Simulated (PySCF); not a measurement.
**One change at a time: excitation energies**

The calculation used TDDFT CAM-B3LYP/def2-SVPD, vertical, gas phase, core orbitals frozen in the response in PySCF. Geometries: PBE0-D3(BJ)/def2-SVP; one conformer of each isolated species. Triplets are in the Tamm–Dancoff approximation. Relativistic effects are left out although some hold elements past zinc.

Parent: `[NH3]->[Zn](<-[NH3])([Br])[Br]` (ZnBr2(NH3)2), with lowest singlet excitation energy 5.86 eV, HOMO–LUMO gap 8.36 eV, HOMO energy -8.39 eV, LUMO energy -0.03 eV, S1–T1 gap 0.14 eV, lowest triplet energy 5.72 eV. Its spectrum: 5.86 eV (f 0.029); 5.95 eV (f 0.001); 5.99 eV (f 0.134); 6.07 eV (f 0.153); 6.84 eV (f 0.033).

**Question.** Give the shifts from the parent for: donor: NH3 to SMe2 (`C[S](C)->[Zn]([Br])([Br])<-[S](C)C`); donor: NH3 to NMe3 (`C[N](C)(C)->[Zn]([Br])([Br])<-[N](C)(C)C`); donor: NH3 to THF (`[Br][Zn]([Br])(<-[O]1CCCC1)<-[O]1CCCC1`); donor: NH3 to py (`[Br][Zn]([Br])(<-[n]1ccccc1)<-[n]1ccccc1`).

**Answer.** 

```json
{"change": "donor: NH3 to SMe2", "SMILES": "C[S](C)->[Zn]([Br])([Br])<-[S](C)C", "Δ S1 (eV)": "+0.32", "Δ gap (eV)": "+0.58", "Δ HOMO (eV)": "-0.10", "Δ LUMO (eV)": "+0.47", "Δ S1−T1 (eV)": "+0.24", "Δ T1 (eV)": "+0.08"}
{"change": "donor: NH3 to NMe3", "SMILES": "C[N](C)(C)->[Zn]([Br])([Br])<-[N](C)(C)C", "Δ S1 (eV)": "+0.62", "Δ gap (eV)": "+0.65", "Δ HOMO (eV)": "+0.08", "Δ LUMO (eV)": "+0.72", "Δ S1−T1 (eV)": "+0.10", "Δ T1 (eV)": "+0.51"}
{"change": "donor: NH3 to THF", "SMILES": "[Br][Zn]([Br])(<-[O]1CCCC1)<-[O]1CCCC1", "Δ S1 (eV)": "+0.44", "Δ gap (eV)": "+0.71", "Δ HOMO (eV)": "+0.01", "Δ LUMO (eV)": "+0.72", "Δ S1−T1 (eV)": "+0.15", "Δ T1 (eV)": "+0.29"}
{"change": "donor: NH3 to py", "SMILES": "[Br][Zn]([Br])(<-[n]1ccccc1)<-[n]1ccccc1", "Δ S1 (eV)": "-0.57", "Δ gap (eV)": "-0.98", "Δ HOMO (eV)": "+0.16", "Δ LUMO (eV)": "-0.82", "Δ S1−T1 (eV)": "+0.85", "Δ T1 (eV)": "-1.42"}
```

S1 falls most with donor: NH3 to py (-0.57 eV), and it rises most with donor: NH3 to NMe3 (+0.62 eV). S1 is simply the lowest singlet of each species and needn't be the same kind of state throughout. Over these 4 changes the shifts of S1 and of the HOMO–LUMO gap correlate with r = 0.98.

Time and hardware: 5 timed runs behind this (TDDFT CAM-B3LYP/def2-SVPD; inputs of 11 to 29 atoms) took 96 s to 7.4 min of wall time each (median 4 min), on 1 to 2 threads of various AMD EPYC, Arm Neoverse and Intel Xeon processors. The hosts were shared with other jobs.
